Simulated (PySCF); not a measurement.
C₇H₁₂GaN.
SMILES with atom numbers: `[CH3:1][CH2:2][c:3]1[cH:4][cH:5][n+:6]([GaH3-:7])[cH:8][cH:9]1` (hydrogens: H10, H11, H12 on C1; H13, H14 on C2; H15 on C4; H16 on C5; H17, H18, H19 on Ga7; H20 on C8; H21 on C9)

Cartesian coordinates in Å at the PBE0-D3(BJ)/def2-SVP level; atoms count from 1:
```xyz
21
C7H12GaN angstrom
C     -3.1669   -0.7483    0.2997
C     -2.4540    0.5650   -0.0180
C     -0.9611    0.4136    0.0073
C     -0.2478    0.0272   -1.1326
C      1.1257   -0.1547   -1.0559
N      1.8061    0.0286    0.0791
Ga     3.9101   -0.2151    0.1236
C      1.1441    0.3960    1.1802
C     -0.2287    0.5976    1.1848
H     -2.8987   -1.5312   -0.4258
H     -4.2586   -0.6175    0.2713
H     -2.8937   -1.1161    1.3004
H     -2.7654    0.9265   -1.0107
H     -2.7530    1.3362    0.7093
H     -0.7602   -0.1320   -2.0840
H      1.7154   -0.4614   -1.9242
H      4.0425   -1.3016   -1.0238
H      4.0594   -0.6806    1.6322
H      4.3756    1.2592   -0.2239
H      1.7482    0.5250    2.0824
H     -0.7258    0.8996    2.1093
```

Level of theory: TDDFT CAM-B3LYP/def2-SVPD, vertical, gas phase, core orbitals frozen in the response (PySCF 2.14.0, density-fitted response routines). The CAM-B3LYP/def2-SVPD calculation is non-relativistic and has no spin–orbit coupling, an omission that weighs most on gallium.

Transition dipole moments from the ground state, in atomic units and in the frame of the coordinates above (overall signs are arbitrary), for the states with f of 0.002 or more among the lowest 7:

```tsv
state	E (eV)	μx	μy	μz
S1	5.329	-0.781	-0.026	0.011
S2	5.450	-0.001	-0.079	-0.313
S3	5.501	-0.001	0.060	0.258
S4	5.992	0.012	0.096	0.375
S5	5.997	0.000	0.127	-0.049
S6	6.058	0.235	0.127	-0.025
S7	6.365	0.114	0.034	-0.012
```

Task: What oscillator strength does each state have?

Result: f = (2/3) ΔE |μ|² with ΔE in hartree (27.2114 eV).

```tsv
state	|μ|² (au)	|μ| (D)	f
S1	0.611	1.99	0.080
S2	0.104	0.82	0.014
S3	0.070	0.67	0.009
S4	0.150	0.98	0.022
S5	0.018	0.34	0.003
S6	0.072	0.68	0.011
S7	0.014	0.30	0.002
```

Task: What angle do the transition dipoles of S1 and S6 make?

Result: |cos θ| = |μa·μb| / (|μa| |μb|) = 0.89, so θ ≈ 27° (taken between 0 and 90°, since the signs are arbitrary).

Task: What peak molar absorption coefficient would the strongest computed level give as a lone Gaussian band 0.3 eV wide at half height?

Result: ε(max) = 2.175×10⁸ f / FWHM, with the width in cm⁻¹. S1: 2.175×10⁸ × 0.0798 / 2420 ≈ 7200 L mol⁻¹ cm⁻¹.

The vertical ionisation energy (ΔSCF) is 9.31 eV, 2.95 eV above S7.

One conformer stands for the species.

The TDDFT CAM-B3LYP/def2-SVPD run behind this (21 atoms in its input) needed 5.4 min on one thread of Arm Neoverse V2, with a peak memory of 1.7 GiB. The host was shared with other jobs.
